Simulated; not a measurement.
Results of a calculation; reference values are marked as such.
All-electron atom: Tc in [Kr] 4d4.5 5s2 6s0.5 (fractional occupations, a model configuration).

Level of theory: Dirac Kohn-Sham, BP86, spin-unpolarised, spherical densities, point nucleus; open shells fill j = l - 1/2 first (a radial shooting solver on a logarithmic mesh with Libxc functionals).

Energy parts (eV):
total: -116656.930
kinetic: 121181.888
electron-nucleus: -281715.929
Hartree: 47393.580
exchange-correlation: -3516.468

Orbitals (lengths in bohr, moments of r in powers of bohr; r(90%) holds 90 % of the orbital's charge):
| orbital | occ. | eigenvalue (eV) | <r^2> | r(90%) | <1/r> | <r^4> |
|---|---|---|---|---|---|---|
| 1s1/2 | 2 | -20866.69 | 0.001586 | 0.0614 | 44.72 | 6.516e-06 |
| 2s1/2 | 2 | -2979.919 | 0.02631 | 0.231 | 10.20 | 0.001195 |
| 2p1/2 | 2 | -2748.154 | 0.01983 | 0.208 | 10.18 | 0.0007907 |
| 2p3/2 | 4 | -2629.846 | 0.02118 | 0.214 | 9.669 | 0.0008902 |
| 3s1/2 | 2 | -522.4046 | 0.1975 | 0.613 | 3.507 | 0.06035 |
| 3p1/2 | 2 | -433.3629 | 0.1949 | 0.618 | 3.408 | 0.06190 |
| 3p3/2 | 4 | -413.5803 | 0.2049 | 0.634 | 3.284 | 0.06827 |
| 3d3/2 | 4 | -256.0918 | 0.1892 | 0.634 | 3.102 | 0.06895 |
| 3d5/2 | 6 | -252.2894 | 0.1924 | 0.639 | 3.070 | 0.07116 |
| 4s1/2 | 2 | -77.2511 | 1.262 | 1.53 | 1.300 | 2.406 |
| 4p1/2 | 2 | -51.1748 | 1.510 | 1.70 | 1.180 | 3.611 |
| 4p3/2 | 4 | -48.1981 | 1.590 | 1.74 | 1.144 | 4.011 |
| 4d3/2 | 4 | -10.2635 | 3.307 | 2.64 | 0.8161 | 22.19 |
| 4d5/2 | 0.5 | -9.9614 | 3.386 | 2.67 | 0.8065 | 23.34 |
| 5s1/2 | 2 | -7.3448 | 10.91 | 4.57 | 0.4152 | 189.8 |
| 5p1/2 | 0 | -3.2015 | 19.54 | 6.27 | 0.3141 | 685.4 |
| 5p3/2 | 0 | -3.0095 | 20.92 | 6.50 | 0.3036 | 790.0 |
| 5d3/2 | 0 | -0.3217 | 164.3 | 17.7 | 0.09869 | 43420 |
| 5d5/2 | 0 | -0.3198 | 165.2 | 17.7 | 0.09837 | 43830 |
| 6s1/2 | 0.5 | -1.0545 | 110.0 | 14.2 | 0.1227 | 17520 |

The highest occupied level is 6s1/2 at -1.055 eV. The configuration is held as typed, so some empty levels lie below it. The density falls to 0.001 e/bohr^3 at r = 4.58 bohr. Summed over all electrons, <r^2> = 107.4 bohr^2, which gives a Langevin (diamagnetic) susceptibility term of -85 x 10^-6 cm^3/mol.

Timing: the run behind this needed 0.19 s (wall time) on one thread (processor not recorded).
